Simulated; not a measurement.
Born–Oppenheimer molecular dynamics of ClH₆NSi₂ (10 atoms, charge 0, multiplicity 1). It starts from a relaxed structure.

The calculation used an electronic-structure code, RKS PBE-D4/6-31G*.

| Property | Result |
| --- | --- |
| ensemble | NVE (velocity Verlet) |
| time step | 4 fs |
| steps asked | 40 |
| starting velocities drawn for | 400 K |
| seed | 598731 |

First frame:

```xyz
10
Properties=species:S:1:pos:R:3
Si 0.059 0.061 -0.051
Si 0.001 -0.070 2.288
H -1.386 -0.373 2.771
H 0.922 -1.164 2.748
H 0.460 1.224 2.895
N 1.716 0.205 -0.541
H 2.392 -0.471 -0.182
H 1.920 0.426 -1.517
H -0.656 1.242 -0.629
Cl -0.972 -1.628 -0.808
```

Task: What does the run give?

Result: All steps were run.

* steps done: 40
* time covered: 160 fs
* mean temperature over the second half: 124523 K
* spread of the potential energy over the second half: 91.9 meV per atom
* mean potential energy of the second half above the start: 1992.8 meV per atom

The conserved energy changed by up to 15000 meV per atom, so the integration failed: the time step of 4 fs is too long for the fastest motions that this run met, and the later frames carry no physical meaning.

Task: What happens to the structure?

Result: Parted: Si1–Cl10 2.12 → 2.68 Å, Si2–H4 1.50 → 21.56 Å, N6–H7 1.02 → 171.95 Å, N6–H8 1.02 → 146.50 Å. Joined: Si2–Cl10 3.60 → 2.27 Å. It ends as ClH3NSi2 + H + H + H. Pairs count as bonded within 1.25 times the sum of covalent radii (0.12 Å more for H–H). Another seed would give other details.

Task: How do temperature and energy run in time?

Result: 
```
time (fs)   T (K)  potential energy less start (eV)  conserved less start (meV/atom)
        0     400                             0.000                             0.00
        8     216                             0.563                            37.23
       16   25141                             6.874                          3245.76
       24  123316                            14.527                         14163.21
       32  123537                            14.040                         14137.44
       40  122406                            15.128                         14129.23
       48  121785                            15.833                         14135.47
       56  121521                            16.335                         14158.39
       64  121346                            16.851                         14191.90
       72  123316                            16.387                         14349.23
       80  124151                            20.214                         14818.23
       88  124721                            19.518                         14807.58
       96  123845                            20.585                         14823.77
      104  123309                            21.224                         14832.14
      112  123738                            20.797                         14833.82
      120  125039                            19.334                         14822.11
      128  123741                            21.102                         14864.62
      136  125705                            18.697                         14827.31
      144  124806                            19.636                         14828.20
      152  124869                            19.654                         14836.53
      160  126597                            17.816                         14831.39
```

Run time: 14 min on 1 thread of Intel(R) Xeon(R) Platinum 8488C (Sapphire Rapids), on a shared host, peak memory 0.19 GiB.
